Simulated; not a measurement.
Values are calculated unless marked as measured or tabulated.
Br3+, 32 electrons, occupied as [Ar] 3d10 4s2 4p2 (the NIST ground configuration).

Code: a radial shooting solver on a logarithmic mesh with Libxc functionals. Model: scalar-relativistic Kohn-Sham, PBE, spin-unpolarised, spherical densities, point nucleus.

Energy parts (hartree):
| part | energy |
|---|---|
| total | -2603.86612 |
| kinetic | 2660.34529 |
| electron-nucleus | -6234.34399 |
| Hartree | 1061.09613 |
| exchange-correlation | -90.96355 |

Orbitals (lengths in bohr, moments of r in powers of bohr; r(max) is where P^2 peaks):
orbital,occ.,eigenvalue (hartree),r(max)
1s,2,-490.8792,0.02791
2s,2,-65.11757,0.1592
2p,6,-57.60327,0.1274
3s,2,-10.16204,0.4839
3p,6,-7.78807,0.4810
3d,10,-3.86086,0.4307
4s,2,-1.99197,1.370
4p,2,-1.46584,1.539

The highest occupied level is 4p at -39.887 eV. The density falls to 0.001 e/bohr^3 at r = 3.29 bohr.

The run behind this took 0.07 s of wall time on one thread (processor not recorded).
